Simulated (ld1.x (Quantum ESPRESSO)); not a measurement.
**Cutoff test, Np, TM semilocal**

ld1.x (Quantum ESPRESSO) 7.5 input, shortened:

```
&input
   title='Np', zed=93., rel=1, dft='PBESOL', iswitch=3,
   config='[Rn] 5f4 6d1 7s2 7p0'
 /
 &inputp
   pseudotype=1, tm=.true., lloc=1,
   nlcc=.false.
 /
4
7S  1  0   2.00   0.00  3.40  3.40  0.0
6D  3  2   1.00   0.00  2.75  2.75  0.0
5F  4  3   4.00   0.00  0.95  0.95  0.0
7P  2  1   0.00   0.00  4.20  4.20  0.0
 &test
   configts(1)='5f4 6d1 7s2 7p0'
 /
```

The pseudo-atom Hamiltonian at the reference potential is diagonalised in spherical Bessel functions j_l(qr) that vanish at 20 bohr, with q² up to the cutoff. All-electron valence levels (Ry): 7s -0.3187, 6d -0.1680, 5f -0.3153, 7p -0.0817.

Q: How do the lowest levels (Ry) of each channel move with the cutoff, and are there ghosts?

A:

| cutoff (Ry) | s #1 | d #1 | f #1 | p #1 | Σ f·Δε (mRy) |
| --- | --- | --- | --- | --- | --- |
| 8 | -0.3181 | -0.1631 | 0.0905 | -0.0816 | 1628.4 |
| 18 | -0.3187 | -0.1680 | 0.0904 | -0.0816 | 1621.8 |
| 35 | -0.3187 | -0.1680 | 0.0900 | -0.0816 | 1620.0 |
| 55 | -0.3187 | -0.1680 | 0.0048 | -0.0816 | 1279.3 |
| 80 | -0.3187 | -0.1680 | -0.1792 | -0.0816 | 543.5 |
| 120 | -0.3187 | -0.1680 | -0.2761 | -0.0816 | 155.7 |
| 200 | -0.3187 | -0.1680 | -0.3133 | -0.0816 | 7.0 |
| 350 | -0.3187 | -0.1680 | -0.3150 | -0.0816 | 0.1 |
| 400 | -0.3187 | -0.1680 | -0.3150 | -0.0816 | 0.0 |

Result: no extra level below or beside the all-electron valence levels (s, d, f, p tested); the semilocal form is local in each channel, so this says nothing of the separable form that plane-wave codes build from it; 10 mRy is reached at 200 Ry and 1 mRy at 260 Ry.

Its largest configuration-test error is +409 meV.

The calculation behind this took 4.4 s (wall time) on one thread (processor not recorded).
